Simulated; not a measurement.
Correlation energies from several functionals, in hartree. Species: Pb3+ [Xe] 4f14 5d10 6s1; Sr+ [Kr] 5s1; Rg [Rn] 5f14 6d10 7s1; Rh4+ [Kr] 4d5; In3+ [Kr] 4d10. All-electron calculation, non-relativistic Kohn-Sham, r2SCAN, spin-polarised, spherical densities, point nucleus; meta-GGA in the generalised Kohn-Sham scheme. Program: a radial shooting solver on a logarithmic mesh with Libxc functionals. Every spin shell is full or empty, so the densities are truly spherical. Functionals are evaluated on that one density, not self-consistently.

\begin{tabular}{lrrrrr}
functional & Pb3+ & Sr+ & Rg & Rh4+ & In3+ \\ \hline
PW92 & -8.4097 & -3.4026 & -12.087 & -3.9663 & -4.5296 \\
VWN5 & -8.4441 & -3.4180 & -12.133 & -3.9847 & -4.5497 \\
Wigner & -4.2854 & -1.9386 & -6.0202 & -2.1128 & -2.4853 \\
Chachiyo & -8.3200 & -3.3550 & -11.968 & -3.9088 & -4.4711 \\
PBE & -4.9524 & -1.8263 & -7.3524 & -2.1610 & -2.5241 \\
PBEsol & -5.5359 & -2.0860 & -8.1644 & -2.4526 & -2.8500 \\
LYP & -4.3569 & -1.8079 & -6.1978 & -2.0685 & -2.3857 \\
PW91 & -5.3140 & -1.9825 & -7.8515 & -2.3453 & -2.7283 \\
OP (B88) & -4.2827 & -1.7456 & -6.1179 & -2.0074 & -2.3339 \\
revTPSS & -4.9867 & -1.8544 & -7.3960 & -2.1876 & -2.5531 \\
SCAN & -4.9648 & -1.8247 & -7.3974 & -2.1406 & -2.4966 \\
r2SCAN & -4.9787 & -1.8399 & -7.3959 & -2.1561 & -2.5096 \\
\end{tabular}

Cost: 5 timed runs behind this took 0.2 to 0.45 s of wall time each (median 0.23 s), on one thread (processor not recorded).
